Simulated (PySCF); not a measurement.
F, charge -1, singlet.

PySCF was given this input:
```python
from pyscf import gto, scf, dft, tdscf

mol = gto.M(
    atom='''
F     0.00000000    0.00000000    0.00000000
''',
    basis='6-31+g*',
    charge=-1,
    verbose=3,
)

mf = dft.RKS(mol)
mf.xc = 'wb97x'
mf.kernel()
td = mf.TDA()
td.nstates = 5
td.kernel()
td.analyze()
```

### Question
What does this run give for the number of basis functions, lowest excitation energy found, HOMO energy, HOMO-LUMO gap?

### Answer

| Quantity | Value |
|---|---|
| number of basis functions | 18 |
| lowest excitation energy found | 9.57 eV |
| HOMO energy | -2.62 eV |
| HOMO-LUMO gap | 16.41 eV |

The LUMO is unbound, and the excitation lies far above the energy at which the anion loses an electron (about 2.62 eV, judged by the HOMO). The excitation energy and the gap are therefore set by the small basis, not by a bound excited state of F⁻, and would fall with more diffuse functions.
